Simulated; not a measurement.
Program: an electronic-structure code. Geometries: PBE0-D4/def2-TZVP. ΔE: electronic, gas phase. CCSD(T)/CBS adds triple-zeta CCSD(T) − MP2 to the extrapolated MP2 energy (def2 sets, frozen cores). DFT in def2-TZVPP. For Ge outer-core shells are correlated without core-valence functions, which leaves a few kJ/mol of doubt a bond. Scalar relativity is left out up to krypton. One conformer a species, not always the lowest.

`[OH][GeH2][C]#C[SiH3]` + `[OH][Al]([SH])[SH]` → `[SiH3][O][Al]([SH])[SH]` + `C#[C][GeH2][OH]`  (ligand exchange at the Si–C bond)

CCSD(T)/CBS gives -69.7 kJ/mol.

Another level gave -72.4 kJ/mol. Which?
A. HF/def2-TZVPP
B. PBE/def2-TZVPP
C. SCS-MP2/def2-TZVPP
D. PBE0-D4/def2-TZVPP

C. SCS-MP2/def2-TZVPP -72.4, HF/def2-TZVPP -87.8, PBE -53.4, PBE0-D4 -61.6 kJ/mol.

Largest T1 diagnostic among the species: 0.012.

In def2-TZVPP, CCSD(T) changes the Hartree–Fock value by +18.0 kJ/mol (the triples alone add +3.8 kJ/mol) and MP2 changes it by +19.3 kJ/mol. From PBE to PBE0 (25 % exact exchange), in def2-TZVPP and without D4, ΔE moves by −7.2 kJ/mol.

CCSD(T)/CBS has its own doubt, a few kJ/mol and more with outer-core shells, so smaller differences from it don't rank the levels.

Wall-clock times of runs on species here (7 to 11 atoms): PBE0-D4/def2-TZVPP single point (4 runs), 2 to 4.3 s each; PBE0-D4/def2-TZVP vibrational analysis (3 runs), 75 s to 2.7 min each. They ran on 2 to 4 threads of AMD EPYC 9R45 or Arm Neoverse V1 (where recorded). Some hosts were shared, and the program was a development build.
